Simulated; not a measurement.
Several starts with the same atoms were relaxed. BH3(SMe2). Multiplicity 1 throughout.

Start A:

```xyz
13

B      1.3538     0.3425     1.0282
H      1.9973    -0.6072     1.3283
H      1.6753     0.8496     0.0014
H      1.1788     1.1010     1.9206
C     -0.1192    -1.3935    -0.8129
S     -0.4385    -0.4055     0.6797
C     -1.2656     1.0113    -0.1108
H      0.2414    -0.7447    -1.6061
H     -1.0283    -1.9083    -1.1093
H      0.6493    -2.1160    -0.5549
H     -1.1147     0.9648    -1.1851
H     -0.8061     1.9115     0.2848
H     -2.3235     0.9947     0.1361
```
Charge 0, spin multiplicity 1.

Method: PBE0/def2-TZVP, restricted as run.

|  | start | first stationary point | final structure | point group; torsions B1-S6-C5-H8, B1-S6-C7-H11 (°) | ΔE (kcal/mol) |
|---|---|---|---|---|---|
| A | torsions set: B1-S6-C5-H8 = -60 deg, B1-S6-C7-H11 = 90 deg | minimum | same bonds | Cs; -49, 49 | 0.0 |
| B | torsions set: B1-S6-C5-H8 = -60 deg, B1-S6-C7-H11 = -60 deg | minimum | same bonds | Cs; -49, -69 | 0.0 |
| C | torsions set: B1-S6-C5-H8 = 120 deg, B1-S6-C7-H11 = 180 deg | minimum | same bonds | Cs; 69, 172 | 0.0 |
| D | reference geometry (rough xTB geometry) | minimum | same bonds | Cs; -49, 49 | 0.0 |
| E | torsions set: B1-S6-C5-H8 = 180 deg, B1-S6-C7-H11 = 60 deg | minimum | same bonds | Cs; -172, 49 | 0.0 |

ΔE is the electronic energy of the final structure above the lowest one found. Bonds are judged by distance (1.2 times the sum of covalent radii, 1.32 for bridging hydrogen, 1.5 where pieces are held stiffly; atoms across a flat four-ring of two O, N, S or halogen bridges, and doubly bridged s-block atoms, are not joined). An optimiser finds the nearest stationary point, so a lower structure may exist.
